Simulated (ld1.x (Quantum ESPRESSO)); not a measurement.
Dy (Z = 66): PAW pseudisation with LDA (PZ), fully relativistic reference atom.

Input for ld1.x (Quantum ESPRESSO) 7.5:

```
&input
   title='Dy', zed=66., rel=2, dft='PZ', iswitch=3,
   config='[Xe] 4f10 5d0 6s2 6p0', rel_dist='average',
   nld=7, rlderiv=4.35, eminld=-2.0, emaxld=5.0, deld=0.02
 /
 &inputp
   pseudotype=3, lpaw=.true., tm=.true., lloc=-1, rcloc=1.75,
   nlcc=.true.,
   which_augfun='BESSEL', rmatch_augfun=1.35,
   file_pseudopw='Dy.UPF', file_wfcaegen='ae.wfc', file_wfcncgen='nc.wfc', file_beta='beta', file_chi='chi', file_wfcusgen='us.wfc'
 /
8
6S  1  0   2.00   0.00  3.15  3.40  0.0
6S  1  0   0.00   2.65  3.15  3.40  0.0
6P  2  1   0.00   0.00  2.95  3.55  0.0
6P  2  1   0.00   0.85  2.95  3.55  0.0
5D  3  2   0.00   0.00  3.75  4.00  0.0
5D  3  2   0.00   3.50  3.75  4.00  0.0
4F  4  3  10.00   0.00  1.30  1.40  0.0
4F  4  3   0.00   2.50  1.30  1.40  0.0
 &test
   configts(1)='4f10 5d0 6s2 6p0'
 /
```

Command:

```bash
ld1.x < Dy.in > Dy.out
```

The program printed (shortened: banner, matrices, multipoles, cross overlaps and the repeated all-electron block are left out):

```
[... start of the log left out ...]
       Zero norm: self consistency problem; state:  2 (l=  3, j=3.5)
       Zero norm: self consistency problem; state:  5 (l=  0, j=0.5)
       Zero norm: self consistency problem; state:  1 (l=  3, j=2.5)
       Zero norm: self consistency problem; state:  2 (l=  3, j=3.5)
       Zero norm: self consistency problem; state:  5 (l=  0, j=0.5)
       Zero norm: self consistency problem; state:  1 (l=  3, j=2.5)
       Zero norm: self consistency problem; state:  2 (l=  3, j=3.5)
       Zero norm: self consistency problem; state:  5 (l=  0, j=0.5)
       Zero norm: self consistency problem; state:  1 (l=  3, j=2.5)
       Zero norm: self consistency problem; state:  2 (l=  3, j=3.5)
       Zero norm: self consistency problem; state:  5 (l=  0, j=0.5)
       Zero norm: self consistency problem; state:  1 (l=  3, j=2.5)
       Zero norm: self consistency problem; state:  2 (l=  3, j=3.5)
       Zero norm: self consistency problem; state:  5 (l=  0, j=0.5)
       Zero norm: self consistency problem; state:  1 (l=  3, j=2.5)
       Zero norm: self consistency problem; state:  2 (l=  3, j=3.5)
       Zero norm: self consistency problem; state:  5 (l=  0, j=0.5)
       Zero norm: self consistency problem; state:  1 (l=  3, j=2.5)
       Zero norm: self consistency problem; state:  2 (l=  3, j=3.5)
       Zero norm: self consistency problem; state:  5 (l=  0, j=0.5)
       Zero norm: self consistency problem; state:  1 (l=  3, j=2.5)
       Zero norm: self consistency problem; state:  2 (l=  3, j=3.5)
       Zero norm: self consistency problem; state:  5 (l=  0, j=0.5)
       Zero norm: self consistency problem; state:  1 (l=  3, j=2.5)
       Zero norm: self consistency problem; state:  2 (l=  3, j=3.5)
       Zero norm: self consistency problem; state:  5 (l=  0, j=0.5)
       Zero norm: self consistency problem; state:  1 (l=  3, j=2.5)
       Zero norm: self consistency problem; state:  2 (l=  3, j=3.5)
       Zero norm: self consistency problem; state:  5 (l=  0, j=0.5)

 %%%%%%%%%%%%%%%%%%%%%%%%%%%%%%%%%%%%%%%%%%%%%%%%%%%%%%%%%%%%%%%%%%%%%%%%%%%%%%
     Error in routine run_pseudo (1):
     Errors in PS-KS equation
 %%%%%%%%%%%%%%%%%%%%%%%%%%%%%%%%%%%%%%%%%%%%%%%%%%%%%%%%%%%%%%%%%%%%%%%%%%%%%%

     stopping ...
```

The run stopped because the pseudo-atom solver did not find the valence states with the expected number of nodes, which is the usual sign of a ghost state.

The run took about 1.4 s on one core of a shared server CPU.
